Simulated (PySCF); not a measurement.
## Exact mass, isotope pattern and composition

Species: `BOBC#CC`.

Calculated from tabulated atomic weights, isotope masses and abundances; no fragmentation.

Q: What are the average molar mass and the monoisotopic mass?

A: For C3H6B2O, with standard atomic weights, 2 × 10.810 + 1 × 15.999 + 3 × 12.011 + 6 × 1.008 = 79.700 g/mol. From the most abundant isotopes (11B, 16O, 12C, 1H), 2 × 11.009305 + 1 × 15.994915 + 3 × 12.000000 + 6 × 1.007825 = 80.0605 u.

Q: Work out the cluster of the molecular ion M+•, one line a nominal mass.

A: 
```json
{"nominal mass": "78", "m/z (centroid)": "78.0672", "relative intensity": "6.1"}
{"nominal mass": "79", "m/z (centroid)": "79.0636", "relative intensity": "49.1"}
{"nominal mass": "80", "m/z (centroid)": "80.0600", "relative intensity": "100.0"}
{"nominal mass": "81", "m/z (centroid)": "81.0635", "relative intensity": "3.4"}
{"nominal mass": "82", "m/z (centroid)": "82.0647", "relative intensity": "0.2"}
```

Cut off at 0.1 %. One electron mass, 0.00055 u, is taken off. Abundances used (%; other tables differ somewhat): 10B 19.9, 11B 80.1; 16O 99.757, 17O 0.038, 18O 0.205; 12C 98.93, 13C 1.07; 1H 99.9885, 2H 0.0115.

Q: Elemental analysis, calculated?

A: B 27.13 %, O 20.07 %, C 45.21 %, H 7.59 %.

Q: What resolving power m/Δm just matches the spacing of the species with one 13C and with one 2H?

A: They lie 0.00292 u apart at mass 81.06, so m/Δm is about 28000.

Q: What share of all molecules is the monoisotopic species?

A: 0.801^2 × 0.99757 × 0.9893^3 × 0.999885^6 = 61.93 %.

Time and hardware: the PBE0-D3(BJ)/def2-SVP geometry optimisation behind this (12 atoms in its input) took 23 s of wall time on one thread of Arm Neoverse V2, with a peak memory of 0.46 GiB. The host was shared with other jobs.
